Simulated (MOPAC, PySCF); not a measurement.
[Zr(OCH3)(Br)3], neutral singlet in the gas phase. 

Cartesian coordinates (Å):
```xyz
9

Zr     0.1971     0.0807     0.1329
O      0.7545     0.3897    -1.6340
C      1.1694     0.6198    -2.9520
H      1.1391     1.6995    -3.1712
H      0.5023     0.0914    -3.6523
H      2.1994     0.2531    -3.0901
Br    -1.6809    -1.5730     0.0716
Br    -0.5640     2.2619     1.0951
Br     2.1473    -0.8290     1.4105
```
Charge 0, spin multiplicity 1.

All levels are single points at this geometry (r2SCAN-D4/def2-SVP); Pople sets use spherical d functions. Orbital energies aren't observables, and empty levels follow the basis.

```csv
level,HOMO (eV),LUMO (eV),gap (eV),dipole (D),"vertical IE, Delta-SCF (eV)"
B3LYP-D3(BJ)/def2-TZVP in PySCF,-8.22,-2.33,5.88,3.35,–
PBE-D3(BJ)/def2-TZVP in PySCF,-7.25,-2.87,4.38,3.37,–
TPSSh-D3(BJ)/def2-TZVP in PySCF,-7.84,-2.52,5.32,3.43,–
"B3LYP/6-311+G** (LANL2DZ on Br, Zr) in PySCF",-8.33,-2.82,5.52,3.83,–
B3LYP/6-31G* (LANL2DZ on Zr) in PySCF,-8.19,-2.64,5.54,3.89,10.09
B3LYP/LANL2DZ in PySCF,-8.30,-2.78,5.52,4.28,–
BP86/6-31G* (LANL2DZ on Zr) in PySCF,-7.33,-3.23,4.10,3.97,–
M06-2X/6-31G* (LANL2DZ on Zr) in PySCF,-9.70,-1.88,7.82,3.95,–
PBE/6-31G* (LANL2DZ on Zr) in PySCF,-7.23,-3.12,4.11,3.94,–
SVWN5/6-31G* (LANL2DZ on Zr) in PySCF,-7.37,-3.26,4.11,4.00,–
HF/6-31G* (LANL2DZ on Zr) in PySCF,-11.35,0.55,11.90,3.92,10.57
PM6 in MOPAC,-9.82,-2.04,7.78,4.15,–
PM7 in MOPAC,-9.58,1.05,10.63,4.11,–
```
